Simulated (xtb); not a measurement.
AgF, singlet, geometry from GFN2-xTB (such geometries of metal compounds can be far from the true shape); xtb with GFN2-xTB with ALPB(water).

This input is right and runs as meant.

Here is a job for xtb.
```
$ xtb mol.xyz --gfn 2 --chrg 0 --uhf 0 --alpb water --json

# file mol.xyz
2

Ag    -0.00000000    -0.00000000    -0.31678464
F      0.00000000     0.00000000     1.65431980
```

It converges to -8.64711 Eh.

Edit:
```diff
-Ag    -0.00000000    -0.00000000    -0.31678464
-F      0.00000000     0.00000000     1.65431980
+Ag   -0.00000000   -0.00000000   -0.59863621
+F     0.00000000    0.00000000    3.12621134
```

Problem. Predict the outcome of the edited job.

Solution. Coordinates in bohr were typed where the program reads ångström. The run ends without an error, but with the wrong result: -8.58263 Eh against -8.64711 Eh for the correct input (40.46 kcal/mol). Signs: gap 0.68 eV in place of 3.92 eV; gradient norm 0.012 Eh/bohr in place of 0.016 Eh/bohr.

Edit:
```diff
 2
-
```

Problem. Predict the outcome of the edited job.

Solution. The XYZ file lacks its comment line. The program stops before any SCF cycle: `-1- Error: Atom number missmatch in xyz file`.

Edit:
```diff
-$ xtb mol.xyz --gfn 2 --chrg 0 --uhf 0 --alpb water --json
+$ xtb mol.xyz --gfn 2 --alpb water --json
+# file .CHRG
+1
+
```

Problem. What happens when this is run?

Solution. A .CHRG file left from another job sets the charge, as no --chrg was typed. The run ends without an error, but with the wrong result: -8.17151 Eh against -8.64711 Eh for the correct input (298.4 kcal/mol). Signs: gap 5.23 eV in place of 3.92 eV; gradient norm 0.017 Eh/bohr in place of 0.016 Eh/bohr.

Edit:
```diff
-F      0.00000000     0.00000000     1.65431980
+F     0.00000000    0.00000000   -0.02111897
```

Problem. What happens when this is run?

Solution. Atom 2 was placed far too close to atom 1. The run ends without an error, but with the wrong result: 39.52401 Eh against -8.64711 Eh for the correct input (48.17 Eh). Signs: gap 5.16 eV in place of 3.92 eV; gradient norm 218.374 Eh/bohr in place of 0.016 Eh/bohr.
